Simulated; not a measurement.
Results of a calculation; reference values are marked as such.
Dynamic dipole polarisability and lines of the californium ion Cf18+, [Hg]. Code: a radial shooting solver on a logarithmic mesh with Libxc functionals. Model: scalar-relativistic Kohn-Sham, exchange-only LDA, spin-polarised, spherical densities, finite nucleus; Fermi nuclear charge, rms radius of each element as measured or else 0.836 A^(1/3) + 0.57 fm. Time-dependent linear response with the Hartree and adiabatic exchange-only LDA kernel, continuum included through the Sternheimer equations, no spin-orbit coupling, so fine structure and intercombination lines are absent. Lines are the poles of the dipole polarisability below minus the highest occupied eigenvalue, found on a grid refined at the orbital gaps; the lowest seven at most are given, and weak or close lines can be missed. The first line takes the name of the lowest orbital gap if no other gap lies below it; otherwise a line is named after a gap within 0.6 % of it, if that gap stands alone.

photon energy (eV),alpha (bohr^3)
0,0.8207
5.963,0.8261
29.815,0.9988
53.666,4.150
77.518,-0.07511
101.37,0.3493
125.22,0.6536

Lines (eV, oscillator strength): 57.207 (21.67 nm, 6s-6p), f = 1.98; 165.69 (7.483 nm, 5d-6p), f = 3.08; 169.76 (7.304 nm, unassigned), f = 5.93; 176.99 (7.005 nm, unassigned), f = 4.45; 257.05 (4.823 nm, unassigned), f = 0.00317; 283.39 (4.375 nm, unassigned), f = 0.0206. Higher lines, where found, are left out when the end of the mesh affects them. Those listed give 96 % of the static polarisability (sum of f/w^2). Orbital energy gaps for comparison: 6s-6p 52.825 eV; 5d-5f 140.71 eV; 5d-6p 166.39 eV; 6s-7p 173.68 eV; 6s-8p 234.47 eV.

Timing: the run behind this needed 21 s of wall time on one thread (processor not recorded).
